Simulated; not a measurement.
All-electron atom: the caesium ion Cs3+ in [Kr] 4d10 5s1 5p4 6p1 (not the ground configuration). Method: Dirac Kohn-Sham, PBEsol, spin-unpolarised, spherical densities, point nucleus; open shells fill j = l - 1/2 first; computed with a radial shooting solver on a logarithmic mesh with Libxc functionals.

Radial electron density D(r) = 4 pi r^2 rho(r):

| r (bohr) | D(r) (e/bohr) |
|---|---|
| 0.001439 | 4.218 |
| 0.001951 | 6.958 |
| 0.002623 | 11.11 |
| 0.003555 | 17.50 |
| 0.004817 | 26.58 |
| 0.006529 | 38.45 |
| 0.008849 | 52.10 |
| 0.01199 | 64.78 |
| 0.01612 | 72.17 |
| 0.02185 | 71.63 |
| 0.02961 | 65.61 |
| 0.04014 | 64.67 |
| 0.05439 | 77.18 |
| 0.07372 | 92.10 |
| 0.09991 | 86.88 |
| 0.1343 | 69.60 |
| 0.182 | 71.89 |
| 0.2467 | 78.21 |
| 0.3344 | 50.79 |
| 0.4532 | 27.22 |
| 0.6142 | 31.00 |
| 0.8257 | 25.05 |
| 1.119 | 11.12 |
| 1.517 | 5.588 |
| 2.055 | 2.970 |
| 2.786 | 0.9289 |
| 3.775 | 0.4452 |
| 5.076 | 0.2030 |
| 6.879 | 0.02588 |
| 9.323 | 0.0006295 |

D(r) has 4 maxima, at r = 0.0183, 0.0805, 0.230, 0.650 bohr, and minima at 0.0356, 0.151, 0.479 bohr, inside which lie 2.02, 11.19, 29.03 electrons.

Cost: the calculation behind this took 0.21 s of wall time on one thread (processor not recorded).
